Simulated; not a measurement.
Q: Coherent X-ray form factor from a spherical all-electron density. Method: non-relativistic Kohn-Sham, r2SCAN, spin-polarised, spherical densities, point nucleus; meta-GGA in the generalised Kohn-Sham scheme; computed with a radial shooting solver on a logarithmic mesh with Libxc functionals.

sin(theta)/lambda (1/angstrom)  f0 (electrons)
0.05                                    85.963
0.1                                     81.899
0.15                                    77.618
0.2                                     73.276
0.25                                    69.059
0.3                                     65.167
0.4                                     58.389
0.5                                     52.511
0.6                                     47.305
0.8                                     38.942
1                                       32.737
1.25                                    26.581
1.5                                     21.683
2                                       15.695

The species is in the configuration that NIST lists as its ground one. Which atom or ion scatters so?

A: Neutral radium, [Rn] 7s2. Extrapolating in s^2 from the first two rows gives f0(0) = 87.3, near the electron count 88; among species with that count, the fall with angle is slower the higher Z, and the table is that of Z = 88; from so few rows the species is fixed only to a neighbour or two.

The calculation behind this needed 0.27 s of wall time on one thread (processor not recorded).
